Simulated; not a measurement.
Fractional charge and spin in the 6s shell of einsteinium: the spin-up occupation runs from 0 to 1 and the spin-down occupation from 0 to 1; the fullest corner is Es3+, [Xe] 4f14 5d10 5f(up 5, down 5) 6p6 6s(up 1, down 1). Calculated with a radial shooting solver on a logarithmic mesh with Libxc functionals: scalar-relativistic Kohn-Sham, PBE, spin-polarised, spherical densities, finite nucleus; Fermi nuclear charge, rms radius of each element as measured or else 0.836 A^(1/3) + 0.57 fm. Energy (eV) above the fullest corner. The planes named below are the two flat planes that join the four corners, with an edge along up + down = one added electron.

\begin{tabular}{lrrr}
down \ up & 0 & 0.5 & 1 \\ \hline
0 & 204.147 & 147.206 & 94.116 \\
0.5 & 147.206 & 94.326 & 45.216 \\
1 & 94.116 & 45.216 & 0.000 \\
\end{tabular}

Corners above the fullest one (they belong to Es4+ and the next ion): (up 1, down 0) 94.116 eV, (up 0, down 1) 94.116 eV, (up 0, down 0) 204.15 eV. With half an added electron in each spin the energy lies 0.209 eV from the planes, and with half an added electron in spin up alone -1.925 eV. The planes are only a guide here: the flat-plane condition holds for ground states with one frontier orbital, while this shell lies below other occupied shells, so the corners above the fullest one are inner-hole states and not the ground states of those ions.

Cost: 6 timed runs behind this took 0.34 to 0.35 s of wall time each (median 0.34 s), on one thread (processor not recorded).
